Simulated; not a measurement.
Values are calculated unless marked as measured or tabulated.
Task: The mean radii <r> (bohr) of the occupied orbitals of an atom or ion are listed with their occupations. Code: a radial shooting solver on a logarithmic mesh with Libxc functionals. Model: scalar-relativistic Kohn-Sham, LB94 model potential, spin-polarised, spherical densities, finite nucleus; Fermi nuclear charge, rms radius of each element as measured or else 0.836 A^(1/3) + 0.57 fm.

| orbital | occ. | <r> |
|---|---|---|
| 1s down | 1 | 0.01408 |
| 1s up | 1 | 0.01408 |
| 2s up | 1 | 0.05913 |
| 2s down | 1 | 0.05913 |
| 2p up | 3 | 0.05476 |
| 2p down | 3 | 0.05476 |
| 3s up | 1 | 0.1525 |
| 3s down | 1 | 0.1525 |
| 3p up | 3 | 0.1561 |
| 3p down | 3 | 0.1561 |
| 3d up | 5 | 0.1418 |
| 3d down | 5 | 0.1418 |
| 4s up | 1 | 0.3310 |
| 4s down | 1 | 0.3311 |
| 4p up | 3 | 0.3551 |
| 4p down | 3 | 0.3552 |
| 4d up | 5 | 0.3679 |
| 4d down | 5 | 0.3681 |
| 4f up | 7 | 0.3634 |
| 4f down | 7 | 0.3636 |
| 5s down | 1 | 0.6678 |
| 5s up | 1 | 0.6689 |
| 5p up | 3 | 0.7353 |
| 5p down | 3 | 0.7339 |
| 5d up | 2 | 0.8155 |

Name the element and its charge. Open shells, if any, are filled with parallel spins first.

Result: Z = 90, thorium, charge +20: Th20+ in [Xe] 4f14 5d2. The 1s radius gives Z: for a bare nucleus <r> = (2 gamma + 1)/(2Z) with gamma = sqrt(1 - (Z/c)^2), 0.01393 bohr for Z = 90, and screening makes it slightly larger (0.01408 here). The occupations add up to 70, and the charge is Z minus that.

Cost: the run behind this took 0.27 s (wall time) on one thread (processor not recorded).
